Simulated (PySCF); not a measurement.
**Electron correlation in Po⁺ (polonium, charge +1)**

[Xe] 4f14 5d10 6s1 6p4, high-spin 4P determinant (an excited configuration). Calculation: PySCF 2.14, in x2c-TZVPPall (11s7p6d3f, 83 functions); scalar relativity by spin-free X2C-1e. Frozen: [Xe] 4f14 5d10; 5 electrons correlated.

MP2 pair energies summed by pair of shells (mhartree):

```
 pair  energy  share (%)
6p-6p  -47.86       86.5
6s-6p   -7.49       13.5
```

Total MP2 correlation energy: -55.34 mhartree.

Same-spin part -14.04 and opposite-spin part -41.30 mhartree; SCS-MP2 scales them by 1/3 and 6/5 to -54.24 mhartree.

Spin-orbit coupling is strong in this species, so the high-spin LS determinant is a model state.
